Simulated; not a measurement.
Values are calculated unless marked as measured or tabulated.
Mo V, configuration [Kr] 4d2 (the NIST ground configuration). Level of theory: scalar-relativistic Kohn-Sham, PBE, spin-polarised, spherical densities, point nucleus; open shells are filled with parallel spins first (spin-orbit coupling, left out, can overturn this in heavy ions) (a radial shooting solver on a logarithmic mesh with Libxc functionals).

Normalised radial functions P(r) = r R(r), r in bohr:

```
   r/bohr * 4p up (the largest magnitude, 1.04, reaches the edge; | marks zero)
 0.005566                             *
 0.007364                             *
 0.009744                             |*
  0.01289                             |*
  0.01692                             | *
  0.02239                             |  *
  0.02963                             |   *
   0.0392                             |     *
  0.05186                             |       *
  0.06862                             |        *
   0.0908                             |        *
   0.1201                             |     *
    0.159                             *
   0.2086                      *      |
   0.2761                *            |
   0.3653                *            |
   0.4833                         *   |
   0.6395                             |          *
   0.8461                             |                       *
    1.119                             |                          *
    1.481                             |                    *
     1.96                             |          *
    2.572                             |   *
    3.404                             |*
    4.504                             *
    5.959                             *
    7.884                             *
```

4p up: eigenvalue -85.459 eV, 2 radial nodes at r = 0.160, 0.523 bohr, <r> = 1.19 bohr, 90 % of the charge inside 1.75 bohr.

Run time: the run behind this took 0.25 s (wall time) on one thread (processor not recorded).
